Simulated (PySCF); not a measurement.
This PySCF input asks for the NMR shieldings of `InChI=1S/C4H11NO2SSi2/c6-8(7)2-1-4(3-8)5(9)10/h3H,1-2H2,9-10H3`; the geometry comes from GFN2-xTB.

```python
import basis_set_exchange as bse
import numpy as np
from pyscf import gto, dft
from pyscf.prop import nmr

atoms = """
O     2.930712   -1.728884   -0.627746
S     2.471867   -0.895586    0.452560
O     3.210709   -0.964093    1.684854
C     0.732997   -1.097791    0.699504
C     0.058253   -0.157704    0.036982
N    -1.306584   -0.019044    0.004634
Si   -2.085929    0.904477   -1.268827
Si   -2.222544   -0.859194    1.252504
C     0.919686    0.826236   -0.726142
C     2.309254    0.828862   -0.123028
H     0.354376   -1.924140    1.260979
H    -3.459178    0.421798   -1.329144
H    -2.047696    2.329788   -0.926170
H    -1.395103    0.642339   -2.529506
H    -3.552014   -0.258255    1.213443
H    -1.558597   -0.583094    2.523112
H    -2.284214   -2.286567    0.940329
H     0.972360    0.499106   -1.767701
H     0.463957    1.817849   -0.704048
H     2.381635    1.454129    0.761536
H     3.097133    1.066709   -0.828597
"""
names = dict.fromkeys(["O", "S", "C", "N", "Si", "H"], "pcSseg-1")
basis = {el: gto.basis.parse(bse.get_basis(n, elements=[el], fmt="nwchem")) for el, n in names.items()}
mol = gto.M(atom=atoms, basis=basis, charge=0, verbose=0)
mf = dft.RKS(mol, xc="PBE0")
mf.grids.level = 2
mf.grids.alignment = dft.numint.BLKSIZE   # the property module wants whole blocks of grid points
mf.conv_tol = 1e-9
mf.kernel()

calc = nmr.RKS(mf)   # GIAO
C = mf.mo_coeff
Co = C[:, mf.mo_occ > 0]
resp = mf.gen_response(singlet=True, hermi=2)
def vind(x):   # induced exchange potential for any number of trial vectors
    d = np.einsum("pi,xij,qj->xpq", C, 2 * x.reshape(-1, C.shape[1], Co.shape[1]), Co, optimize=True)
    return np.einsum("xpq,pi,qj->xij", resp(d - d.transpose(0, 2, 1)), C, Co, optimize=True).ravel()
mo1, _ = nmr.rhf.solve_mo1(calc, with_cphf=vind)
sigma = calc.kernel(mo1)
for i, s in enumerate(sigma):   # ppm
    print("%2d %-2s %9.2f" % (i, mol.atom_pure_symbol(i), np.trace(s) / 3))
```

**Question.** What does it print?

**Answer.** 
```
 0 O      95.21
 1 S     168.18
 2 O      96.33
 3 C      70.57
 4 C      24.91
 5 N     208.72
 6 Si    402.38
 7 Si    396.44
 8 C     155.41
 9 C     128.03
10 H      25.96
11 H      27.01
12 H      26.75
13 H      26.88
14 H      27.03
15 H      27.10
16 H      26.85
17 H      28.53
18 H      29.28
19 H      28.74
20 H      28.68
```

These numbers come from an equivalent density-fitted implementation of the same equations, which agrees with the script to about 0.01 ppm for H and up to a few tenths of a ppm for heavy atoms, so last digits may differ.

**Question.** Turn these shieldings into chemical shifts. δ = σ(ref) − σ, references computed at the same level: ¹⁷O (σref 336.08) against H2O; CS2 for ³³S (σref 503.73); ¹³C (σref 186.93), ²⁹Si (σref 349.16), ¹H (σref 31.72) against TMS; ¹⁵N (σref 267.73) vs NH3.

**Answer.** Averaging equivalent atoms: O 0/2: 240.3; S 1: 336; C 4: 162.0; C 3: 116.4; C 9: 58.9; C 8: 31.5; N 5: 59.0; Si 6/7: -50.3; H 10: 5.76; H 11/12/13/14/15/16: 4.78; H 19/20: 3.01; H 17/18: 2.81 ppm. Experimental scales use liquid or dissolved standards, which lie at an offset from isolated NH3 (liquid NH3: subtract about 20 ppm) and H2O (liquid H2O: subtract about 36 ppm).

Size and cost of the density-fitted run: 246 basis functions, 110 s wall time on 1 thread of an Arm Neoverse N1, shared host.
